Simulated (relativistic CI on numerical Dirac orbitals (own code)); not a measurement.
## Am⁶⁺: 5f valence photoemission

Computed with this model: Dirac-Coulomb-Breit CI, orbitals from a KLI potential per configuration, a model potential for QED, valence Slater integrals scaled by 0.8, multiplet model of photoemission in the sudden approximation; configurations [Rn] 5f3 → [Rn] 5f2; 300 K; Lorentzian 0.28 eV and Gaussian 0.3 eV FWHM. Energies are those of the free ion, without screening or charge transfer. The energies are binding energies and can lie tens of eV above those of solids. S is read from ⟨S²⟩ = S(S + 1).

free ion: ground-state S = 1.35, centroid 86.97 eV. Peaks (eV, height): 86.7 (100), 87.6 (32).

Strongest unbroadened transitions for free ion:

```
Energy (eV)  Relative strength
      86.72              100.0
      87.58               28.1
      88.08                4.5
      88.61                0.4
      88.64                1.0
      89.18                0.1
      90.16                0.0
      90.89                0.0
```
